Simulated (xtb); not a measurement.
A geometry relaxed with GFN2-xTB run with xtb, charge 0, multiplicity 3:

```xyz
3

F      1.1330    -0.2253     0.0000
C     -0.0001     0.4512     0.0000
F     -1.1329    -0.2259     0.0000
```

**Question.** Write the SMILES and the bond lengths and angles.

**Answer.** `F[C]F`
Bonds (Å): F1–C2 1.320, C2–F3 1.320. Angles (°): F1–C2–F3 118.3.
